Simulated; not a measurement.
Reaction (ligand exchange at the Si–N bond): `CO[SiH2]N[SiH2]Cl` + `NC[SiH3]` → `[SiH3]CN[SiH2]Cl` + `CO[SiH2]N`

Computed with an electronic-structure code on PBE0-D4/def2-TZVP structures; ΔE is electronic, products minus reactants. CCSD(T)/CBS is the MP2 limit (def2-TZVPP, def2-QZVPP) plus CCSD(T) − MP2 in def2-TZVPP, frozen cores. This one scheme is used for every species. Functionals use def2-TZVPP. B3LYP here is the variant with VWN-RPA as its local correlation; programs differ in this. Each species was taken in one conformer, which may not be the lowest.

Q: Is it downhill or uphill in electronic energy at CCSD(T)/CBS, and by how much? (Best estimate.)

A: Computed: Uphill: ΔE = +0.07 eV.

Q: What do these levels give: PBE-D4, r2SCAN-D4, PBE0-D4, B3LYP-D4, ωB97X-V, B2PLYP, r2SCAN, PBE0, B3LYP, HF/def2-TZVPP, SCS-MP2/def2-QZVPP, HF/CBS(def2)? (Best estimate.)

A: the program gave: PBE-D4 0.04, r2SCAN-D4 0.05, PBE0-D4 0.06, B3LYP-D4 0.05, ωB97X-V 0.06, B2PLYP 0.03, r2SCAN 0.05, PBE0 0.03, B3LYP 0.01, HF/def2-TZVPP 0.06, SCS-MP2/def2-QZVPP 0.06, HF/CBS(def2) 0.06 eV.

Largest T1 diagnostic among the species: 0.011.

The D4 term adds +0.04 eV with B3LYP and +0.02 eV with PBE0; it sums over pairs of atoms, weighted by their polarisabilities, and B3LYP, whose exchange is more repulsive, gets the larger term.

Wall times of runs on species here (10 to 14 atoms): PBE-D4/def2-TZVPP single point (4 runs), 2 to 3.8 s each on 2 to 4 threads, plus one NVIDIA H100 GPU for one of the runs; PBE0-D4/def2-TZVP vibrational analysis, 81 s on 2 threads. They ran on various AMD EPYC and Arm Neoverse processors. The hosts and some GPUs were shared, so the times are rough. The program was a development build.
